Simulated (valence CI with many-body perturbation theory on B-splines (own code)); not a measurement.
Level structure of Rf XLII

Calculated by valence CI with perturbative core correlation (CI+MBPT): three valence electrons over a frozen Dirac-Fock core [Kr] 4d10 4f14, radial functions for each j: 11 s, 11 p, 10 d, 8 f, 5 g, 2 h, with the one-electron correlation potential Σ1 (screened to all orders), the two-electron term Σ2, the three-electron term Σ3, Breit, model QED; selected single and double excitations, second order for the rest, scaled by the run's own slope (own B-spline code, finite nucleus).

The last digits are not significant, and no measured levels were compared; by estimate large intervals hold to a few tenths of a per cent, small ones and those within an open d or f shell to about a per cent. The list stops below the first excitations out of the core. The start configuration was taken from a lighter ion of the sequence.

Levels 1 to 7 of 7, with energies above the lowest level, (5s^2 5p1/2) J=1/2. "Leading %" is the weight of the configuration and term that name the level; weights of strongly mixed levels are sums over their largest components and can fall short. In the jj column 3d3/2^4 stands for four electrons in 3d with j = 3/2. Lifetimes count E1, E2, E3, M1 and M2 decay at the calculated energies, and are blank where another channel may lead or the interval is too uncertain; long ones can be off by a factor of two.

```csv
No.,Configuration,Term,J,E (eV),Leading %,g,Lifetime,Leading jj
1,5s²5p,²P°,1/2,0.00,100,0.660,,5s^2 5p1/2 (100 %)
2,5s5p²,⁴P,1/2,94.15,50,2.086,20.3 ps,5s 5p1/2^2 (100 %)
3,5s²5p,²P°,3/2,165.18,100,1.330,14.7 ns,5s^2 5p3/2 (100 %)
4,5s5p²,⁴P,3/2,248.53,89,1.635,44.5 ps,5s 5p1/2 5p3/2 (100 %)
5,5s5p²,²D,5/2,255.33,63,1.342,46.1 ps,5s 5p1/2 5p3/2 (99 %)
6,5s5p²,²D,3/2,263.74,60,1.015,760 fs,5s 5p1/2 5p3/2 (98 %)
7,5s5p²,²P,1/2,264.42,69,1.286,499 fs,5s 5p1/2 5p3/2 (99 %)
```

The ionisation energy to 5s² ¹S0 of the next ion comes out as 1709.9 eV. All 7 levels together are meant to be complete up to 302.83 eV.

Cost: the run behind this took 78 s of wall time on one thread of Arm Neoverse V2. The host was shared, so the time is rough.
